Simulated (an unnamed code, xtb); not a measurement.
**Relative energy of two structures of CH4BGaSi**

Structure a: a singlet given by its coordinates. Structure b: a singlet given by its coordinates. Both are isolated molecules in the gas phase, relaxed with PBE0-D3(BJ)/def2-SVP.

a (Å):

```xyz
8

C    -1.5026    0.2145    0.7790
B    -2.5540    1.2652    0.8694
Ga   -0.5560    2.9332   -0.2568
Si   -0.0828    1.0543    1.4266
H    -3.7315    1.1155    1.1072
H    -1.7196   -0.8568    0.7192
H     0.8577    0.1573    2.2014
H    -2.2816    2.4847    0.7406
```

Close contacts (Å): C1–B2 1.49, C1–Si4 1.77, Ga3–Si4 2.57, C1–H6 1.09, B2–H5 1.21, B2–H8 1.26, Ga3–H8 2.04, Si4–H7 1.51.

b (Å):

```xyz
8

C    -0.5771    0.8858    0.8500
B    -1.0466    1.2161    2.2046
Ga   -1.4115   -0.7781   -0.1825
Si   -2.3370    1.6067    0.8084
H    -2.7197    2.8421    0.0647
H    -3.1788    0.4493    0.2344
H    -0.7008    1.3244    3.3481
H     0.4203    0.9267    0.3900
```

Close contacts (Å): C1–B2 1.47, C1–Ga3 2.13, C1–Si4 1.90, B2–Si4 1.94, Ga3–Si4 2.74, C1–H8 1.10, B2–H7 1.20, Ga3–H6 2.19, Si4–H5 1.49, Si4–H6 1.54.

Question: Which of the two would you expect CCSD(T)/def2-SVP + ΔMP2/def2-TZVPP electronic energies to favour?

Answer: Structure b; the calculation gives E(b) − E(a) = −0.149 eV.

Level by level:

```
                             level              geometry  E(b) − E(a) (eV)  departure from the last row (eV)  job, with rough time for the two
              PBE0-D3(BJ)/def2-SVP  PBE0-D3(BJ)/def2-SVP              −0.146                            +0.003                optimisation, 19 s
                       HF/def2-SVP  PBE0-D3(BJ)/def2-SVP              +0.004                            +0.152           part of the CCSD(T) run
                      MP2/def2-SVP  PBE0-D3(BJ)/def2-SVP              −0.201                            −0.053           part of the CCSD(T) run
                  CCSD(T)/def2-SVP  PBE0-D3(BJ)/def2-SVP              −0.104                            +0.045                      single point
CCSD(T)/def2-SVP + ΔMP2/def2-TZVPP  PBE0-D3(BJ)/def2-SVP              −0.149                                                 single point, 8.2 s
```

HF/def2-SVP finds them nearly level. The largest departure from CCSD(T)/def2-SVP + ΔMP2/def2-TZVPP is that of HF/def2-SVP, 0.152 eV. Levels run at GFN2-xTB geometries aren't shown. The last row adds to CCSD(T) the change of the MP2 difference between the two basis sets, here −0.045 eV.

With harmonic frequencies from PBE0-D3(BJ)/def2-SVP (ideal gas, rigid rotor, one conformer each, 298.15 K, 1 atm): on the last row, ΔE + ΔZPE = −0.168, ΔH = −0.181, ΔG = −0.136 eV.

The correlated steps freeze 16 core orbitals; the filled d shell of Ga is correlated, in a basis made for valence electrons. Run with the unnamed code; the last row on 2 threads of AMD EPYC 9R45 96-Core Processor (Zen 5) on a shared host.

Timing: 14 timed runs behind this (inputs of 8 atoms), on 2 threads of AMD EPYC 9R45 (Zen 5). The machines were shared, and the unnamed code was a development build.
